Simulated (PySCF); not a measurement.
Someone meant to run BLYP/6-31+G*, TDA (PySCF) on CH3, charge +1, singlet, geometry from GFN2-xTB (a state made from the parent by changing its charge).

Input for PySCF:
```python
from pyscf import gto, scf, dft, tdscf

mol = gto.M(
    atom='''
C     0.000000    0.000000    0.000000
H    -0.029199    1.102235   -0.007533
H     0.969176   -0.525803    0.007720
H    -0.939977   -0.576432   -0.000187
''',
    basis='6-31+g*',
    charge=1,
    spin=0,
    verbose=4,
)

mf = dft.RKS(mol)
mf.xc = 'blyp'
mf.kernel()
td = mf.TDA()
td.nstates = 5
td.max_cycle = 1
td.kernel()
td.analyze()
```

The log (banner, timings and long lists left out):

```
eigh max_cycle = 1

TD-SCF states [0, 1, 2, 3, 4] not converged.
Excitation energies (eV)
[ 5.88933481  5.88934508 14.17781407 14.17781695 15.32434009]

** Singlet excitation energies and oscillator strengths **
Excited State   1:      5.88933 eV    210.52 nm  f=0.0000
       3 -> 5        -0.65690
       4 -> 5         0.26170
Excited State   2:      5.88935 eV    210.52 nm  f=0.0000
       3 -> 5        -0.26170
       4 -> 5        -0.65690
Excited State   3:     14.17781 eV     87.45 nm  f=0.2963
       3 -> 6        -0.24568
       4 -> 6         0.66306
Excited State   4:     14.17782 eV     87.45 nm  f=0.2963
       3 -> 6         0.66306
       4 -> 6         0.24568
Excited State   5:     15.32434 eV     80.91 nm  f=0.4864
       2 -> 5         0.70711

** Transition electric dipole moments (AU) **
state          X           Y           Z        Dip. S.      Osc.
  1         0.0000      0.0000      0.0000      0.0000      0.0000
  2        -0.0000      0.0000      0.0000      0.0000      0.0000
  3        -0.7190      0.5796     -0.0070      0.8529      0.2963
  4        -0.5796     -0.7190      0.0023      0.8529      0.2963
  5        -0.0049      0.0076      1.1382      1.2956      0.4864

** Transition velocity dipole moments (imaginary part, AU) **
state          X           Y           Z        Dip. S.      Osc.
  1         0.0000      0.0000      0.0000      0.0000      0.0000
  2        -0.0000      0.0000      0.0000      0.0000      0.0000
  3        -0.3592      0.2896     -0.0035      0.2129      0.2725
  4        -0.2896     -0.3592      0.0012      0.2129      0.2725
  5        -0.0022      0.0034      0.5020      0.2521      0.2984

** Transition magnetic dipole moments (imaginary part, AU) **
state          X           Y           Z
  1         1.3397      0.0744      0.0053
  2         0.0744     -1.3397      0.0093
  3        -0.0000     -0.0000     -0.0000
  4         0.0000      0.0000     -0.0000
  5        -0.0000      0.0000     -0.0000
```

Task: What went wrong, and how is it mended?

Result: td.max_cycle is too small. The run doesn't converge: `TD-SCF states [0, 1, 2, 3, 4] not converged.`. Mend: leave the default.
```diff
 td.nstates = 5
-td.max_cycle = 1
 td.kernel()
```
The mended run converges all five states, at 5.885 (twice), 14.023 (twice) and 14.960 eV. The ground-state SCF energy, -39.45247 Eh, is the same in both runs.
